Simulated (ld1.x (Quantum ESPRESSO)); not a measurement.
**No PAW: all-electron and pseudo phase curves**

* Element: nobelium
* Generator: ld1.x (Quantum ESPRESSO) 7.5
* Type: PAW
* Functional: LDA (PZ)
* Relativity: scalar-relativistic
* Frozen core: [Xe] 4f14 5d10
* Valence charge: 24
* Reference configuration: 5f14 6s2 6p6 6d0 7s0.5 7p0 (charge +1.5)
* Partial waves: 6s (bound): rcut 1.65, rcutus 2.00 bohr; 7s (bound): rcut 1.65, rcutus 2.00 bohr; 6p (bound): rcut 2.85, rcutus 3.25 bohr; 7p (bound, empty): rcut 2.85, rcutus 3.25 bohr; 6d (bound, empty): rcut 2.65, rcutus 3.35 bohr; 6d channel at 0.45 Ry: rcut 2.65, rcutus 3.35 bohr; 5f (bound): rcut 0.65, rcutus 0.80 bohr; 5f channel at 1.3 Ry: rcut 0.65, rcutus 0.80 bohr
* Local potential: all-electron potential smoothed inside 2.40 bohr (lloc = -1)
* Core correction: Bessel-smoothed model core inside 0.80 bohr
* Augmentation charge: BESSEL, radius 0.75 bohr

The phase is arctan(r·u′/u) with u = r·R(r), unwrapped; energies in Ry, scanned from -8 to 5 Ry. A pole is an energy at which the radial function vanishes at the test radius. The pseudo phase is shifted by a multiple of π to meet the all-electron one at the reference energy, and phase errors are pseudo minus all-electron; the curves can meet again beyond the range given. Levels narrower than the energy grid can be missing from the lists of poles. n/a: not evaluated, since a narrow level or a reset projector energy made the automatic matching unsafe.

For each channel, where are the poles, and over which energies does the pseudopotential scatter like the atom?

| channel | radius (bohr) | reference energy (Ry) | poles, all-electron | poles, pseudo | unbroken range about the reference energy with phases within 0.05 rad | phase error 1 Ry above the reference energy (rad) |
| --- | --- | --- | --- | --- | --- | --- |
| s | 3.65 | -0.97 | -0.21, 4.40 | -0.15, 0.23, 3.84 | below 0.0 | +0.045 |
| p | 3.65 | -0.57 | -2.69, 1.05 | -2.69, 0.87, 4.22 | below 1.2 | -0.018 |
| d | 3.65 | -0.71 | -0.36, 3.02 | -0.16, 1.98 | below -0.4 | -0.006 |
| f | 3.65 | -1.25 | 1.73 | 1.73 | n/a | n/a |

The ghost test of this file was not conclusive. Its overlap operator is not positive definite in a basis up to 400 Ry (lowest eigenvalue s -1.13, d -5.57), so the file is unfit for use: the generalised eigenproblem breaks down once the basis is large enough, and its test numbers describe a broken file.

Phases in the p channel:

```json
{"E (Ry)": "-8.00", "all-electron": "1.467", "pseudo": "1.467"}
{"E (Ry)": "-7.76", "all-electron": "1.465", "pseudo": "1.465"}
{"E (Ry)": "-7.52", "all-electron": "1.463", "pseudo": "1.463"}
{"E (Ry)": "-7.28", "all-electron": "1.461", "pseudo": "1.461"}
{"E (Ry)": "-7.04", "all-electron": "1.459", "pseudo": "1.459"}
{"E (Ry)": "-6.80", "all-electron": "1.457", "pseudo": "1.456"}
{"E (Ry)": "-6.56", "all-electron": "1.454", "pseudo": "1.454"}
{"E (Ry)": "-6.32", "all-electron": "1.452", "pseudo": "1.451"}
{"E (Ry)": "-6.08", "all-electron": "1.449", "pseudo": "1.448"}
{"E (Ry)": "-5.84", "all-electron": "1.446", "pseudo": "1.445"}
{"E (Ry)": "-5.60", "all-electron": "1.442", "pseudo": "1.442"}
{"E (Ry)": "-5.36", "all-electron": "1.439", "pseudo": "1.438"}
{"E (Ry)": "-5.12", "all-electron": "1.435", "pseudo": "1.435"}
{"E (Ry)": "-4.88", "all-electron": "1.431", "pseudo": "1.430"}
{"E (Ry)": "-4.64", "all-electron": "1.426", "pseudo": "1.425"}
{"E (Ry)": "-4.40", "all-electron": "1.420", "pseudo": "1.420"}
{"E (Ry)": "-4.16", "all-electron": "1.414", "pseudo": "1.414"}
{"E (Ry)": "-3.92", "all-electron": "1.407", "pseudo": "1.407"}
{"E (Ry)": "-3.68", "all-electron": "1.399", "pseudo": "1.398"}
{"E (Ry)": "-3.44", "all-electron": "1.388", "pseudo": "1.387"}
{"E (Ry)": "-3.20", "all-electron": "1.373", "pseudo": "1.372"}
{"E (Ry)": "-2.96", "all-electron": "1.343", "pseudo": "1.342"}
{"E (Ry)": "-2.72", "all-electron": "-1.266", "pseudo": "-1.263"}
{"E (Ry)": "-2.48", "all-electron": "-1.752", "pseudo": "-1.753"}
{"E (Ry)": "-2.24", "all-electron": "-1.786", "pseudo": "-1.787"}
{"E (Ry)": "-2.00", "all-electron": "-1.814", "pseudo": "-1.815"}
{"E (Ry)": "-1.76", "all-electron": "-1.846", "pseudo": "-1.848"}
{"E (Ry)": "-1.52", "all-electron": "-1.889", "pseudo": "-1.891"}
{"E (Ry)": "-1.28", "all-electron": "-1.952", "pseudo": "-1.954"}
{"E (Ry)": "-1.04", "all-electron": "-2.056", "pseudo": "-2.058"}
{"E (Ry)": "-0.80", "all-electron": "-2.261", "pseudo": "-2.262"}
{"E (Ry)": "-0.56", "all-electron": "-2.761", "pseudo": "-2.761"}
{"E (Ry)": "-0.32", "all-electron": "-3.684", "pseudo": "-3.690"}
{"E (Ry)": "-0.08", "all-electron": "-4.231", "pseudo": "-4.242"}
{"E (Ry)": "0.16", "all-electron": "-4.454", "pseudo": "-4.468"}
{"E (Ry)": "0.40", "all-electron": "-4.567", "pseudo": "-4.584"}
{"E (Ry)": "0.64", "all-electron": "-4.636", "pseudo": "-4.658"}
{"E (Ry)": "0.88", "all-electron": "-4.684", "pseudo": "-4.714"}
{"E (Ry)": "1.12", "all-electron": "-4.722", "pseudo": "-4.765"}
{"E (Ry)": "1.36", "all-electron": "-4.755", "pseudo": "-4.819"}
{"E (Ry)": "1.60", "all-electron": "-4.787", "pseudo": "-4.892"}
{"E (Ry)": "1.84", "all-electron": "-4.820", "pseudo": "-5.020"}
{"E (Ry)": "2.08", "all-electron": "-4.857", "pseudo": "-5.375"}
{"E (Ry)": "2.32", "all-electron": "-4.904", "pseudo": "-6.707"}
{"E (Ry)": "2.56", "all-electron": "-4.971", "pseudo": "-7.437"}
{"E (Ry)": "2.80", "all-electron": "-5.083", "pseudo": "-7.627"}
{"E (Ry)": "3.04", "all-electron": "-5.314", "pseudo": "-7.711"}
{"E (Ry)": "3.28", "all-electron": "-5.939", "pseudo": "-7.760"}
{"E (Ry)": "3.52", "all-electron": "-6.937", "pseudo": "-7.793"}
{"E (Ry)": "3.76", "all-electron": "-7.383", "pseudo": "-7.818"}
{"E (Ry)": "4.00", "all-electron": "-7.559", "pseudo": "-7.838"}
{"E (Ry)": "4.24", "all-electron": "-7.649", "pseudo": "-7.855"}
{"E (Ry)": "4.48", "all-electron": "-7.704", "pseudo": "-7.871"}
{"E (Ry)": "4.72", "all-electron": "-7.742", "pseudo": "-7.886"}
{"E (Ry)": "4.96", "all-electron": "-7.769", "pseudo": "-7.901"}
```

The calculation behind this took 2.8 s of wall time on one thread (processor not recorded).
